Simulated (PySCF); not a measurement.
## Calculated NMR parameters of C=C1C=C1CCC

| Item | Value |
| --- | --- |
| Formula | C7H10 |
| SMILES | C=C1C=C1CCC |
| InChI | InChI=1S/C7H10/c1-3-4-7-5-6(7)2/h5H,2-4H2,1H3 |
| Point group of the computed structure | Cs |
| Degrees of unsaturation | 3 |
| Carbon signals | 7 |
| Proton signals | 6 |

Bonds (- single, = double, # triple, : aromatic): C1=C2, C2-C3, C3=C4, C4-C5, C5-C6, C6-C7, C4-C2. C1 carries H8, H9; C3 carries H10; C5 carries H11, H12; C6 carries H13, H14; C7 carries H15, H16, H17. H8 is cis to C3; H9 is trans to C3.

- geometry from GFN2-xTB
- shieldings: GIAO PBE0/pcSseg-1
- spin–spin couplings from B3LYP/pcJ-1 (without the spin–dipole term)
- code: PySCF 2.14.0 with density-fitted response routines
- one conformer, non-relativistic Hamiltonian, averaged over atoms made equivalent by symmetry, fast rotation or ring inversion, isolated molecule

Referencing at the same level of theory: 1H, 13C vs TMS.

| carbon | δC, type | δH (multiplicity, J in Hz) | HMBC from (abs. J ≥ 3 Hz) | span of the C tensor (ppm) |
| --- | --- | --- | --- | --- |
| C1 | 62.3, CH2 | H8 3.84 (t, 2.8); H9 3.89 (dd, 2.5, 1.6) | – | 122 |
| C2 | 127.5, C | – | – | 268 |
| C3 | 133.0, CH | 7.70 (qd, 2.9, 1.6) | H9, H8, H11/H12 | 244 |
| C4 | 156.0, C | – | H9, H8, H11/H12 | 264 |
| C5 | 32.5, CH2 | 2.51 (td, 7.3, 2.7) | H13/H14, H15/H16/H17 | 34 |
| C6 | 24.4, CH2 | 1.79 (sext, 7.6) | H11/H12, H15/H16/H17 | 20 |
| C7 | 16.6, CH3 | 1.17 (t, 7.8) | H13/H14 | 28 |

Selected couplings (Hz, signed; the shortest-range and largest first, 30 at most; isotopes 13C, 1H): 1J(C3,H10) 231.1, 1J(C1,H8) 169.0, 1J(C1,H9) 168.3, 1J(C5,H11) 135.4, 1J(C6,H13) 134.7, 1J(C7,H15) 131.8, 1J(C1,C2) 113.3, 1J(C4,C5) 55.3, 1J(C3,C4) 44.5, 1J(C6,C7) 33.9, 1J(C5,C6) 33.8, 1J(C2,C3) 24.2, 1J(C2,C4) 23.3, 2J(C1,C3) -3.6, 2J(C3,C5) -3.4, 2J(C1,C4) -3.2, 2J(H8,H9) -2.5, 3J(C4,C7) 7.8, 3J(H13,H15) 7.8, 3J(H11,H13) 7.3, 3J(C2,C6) 4.4, 3J(C3,C6) 4.3, 4J(H8,H10) 3.1, 4J(H10,H11) -2.7, 4J(H9,H10) 1.6.

- Carbon types of the structure: 2 × C, 1 × CH, 3 × CH2, 1 × CH3, which accounts for all hydrogens.
- δC 156.0, 127.5: fully substituted alkene carbon; an sp2 carbon of a C=C bond.
- δC 133.0: alkene CH; as expected for a trigonal carbon in a double bond.
- δC 62.3: terminal =CH2 carbon.
- δC 32.5: allylic sp3 CH2; saturated and bonded to C and H only.
- δH 7.70: hydrogen on an alkene CH; a vinylic proton, deshielded by the sp2 carbon and the C=C anisotropy.
- The protons at 1.79 and 1.17 share a coupling of 7.8 Hz (vicinal).
- The protons at 2.51 and 1.79 share a coupling of 7.3 Hz (vicinal).

Splittings below 1 Hz are ignored in the labels, and close J values are merged. Unscaled 3J(H,H) at this level run about 10 % above measured values. Shifts are as computed. Against solution values, carbons near 30 ppm lie about +3 ppm off and those near 130 ppm about +5 ppm. Of 1211 compounds with measured shifts, 218 miss one by over three times the rms of a fit or turn the order of signals round; such compounds aren't used in these exercises. Chain 3J(H,H) values assume equally populated staggered rotamers: (2 J gauche + J anti)/3.

Wall times with 17 atoms in the input: PBE0/pcSseg-1 NMR shielding, 15 s; B3LYP/pcJ-1 indirect spin-spin coupling, 75 s. They ran on one thread (processor not recorded). The times give a sense of scale, and aren't a controlled comparison.
